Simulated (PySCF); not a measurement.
Gas-phase reaction: CH3Si(OH)3 + 2 H3SiOCH3 + 6 C3H4 (cyclic) ⇌ 2 C6H5OH (phenol) + 3 (CH3)3SiOH

Method: PySCF energies plus ideal-gas RRHO corrections (1 bar). † marks an energy on the PBE0/def2-TZVP geometry and frequencies; other levels use their own. CCSD(T) freezes the core. 6-31G* has spherical d functions here. All species are closed-shell singlets. B3LYP is the form with VWN-RPA correlation. No R ln 2 is added for the mirror-image form of CH3Si(OH)3. CH3Si(OH)3: computed as isolated molecules; such fragments, hydroxides, amides, oligomers or adducts are transient or little studied in the gas. CCSD(T) isn't extrapolated to the basis-set limit. The harmonic model lacks anharmonicity and excited electronic states, which grow with temperature; levels with a mode under 35 cm⁻¹ are left out. Internal rotation in CH3Si(OH)3, H3SiOCH3, C6H5OH (phenol), (CH3)3SiOH is treated as a harmonic vibration of one conformer, which makes the entropy rough.

ΔH° and ΔS° at 298 K: B3LYP/6-31G* -1751 kJ, -667 J/K; B3LYP/def2-TZVP† -1724 kJ, -666 J/K; BLYP/def2-TZVP† -1662 kJ, -666 J/K; CCSD(T)/def2-SVP† -1736 kJ, -666 J/K; HF/def2-TZVP† -1676 kJ, -666 J/K.

Question: With the heat capacities included, give log10 K (1 bar) at 500, 600, 800, 1600, 2000 K from B3LYP/6-31G*, B3LYP/def2-TZVP†, BLYP/def2-TZVP†, CCSD(T)/def2-SVP†, HF/def2-TZVP†.

Answer: 
```
T (K)  B3LYP/6-31G*  B3LYP/def2-TZVP†  BLYP/def2-TZVP†  CCSD(T)/def2-SVP†  HF/def2-TZVP†
-----  ------------  ----------------  ---------------  -----------------  -------------
500           148.3             145.6            139.1              146.8          140.6
600           118.0             115.8            110.3              116.8          111.6
800            80.2              78.6             74.6               79.4           75.5
1600           24.2              23.6             21.6               24.0           22.0
2000           13.2              12.8             11.2               13.1           11.5
```
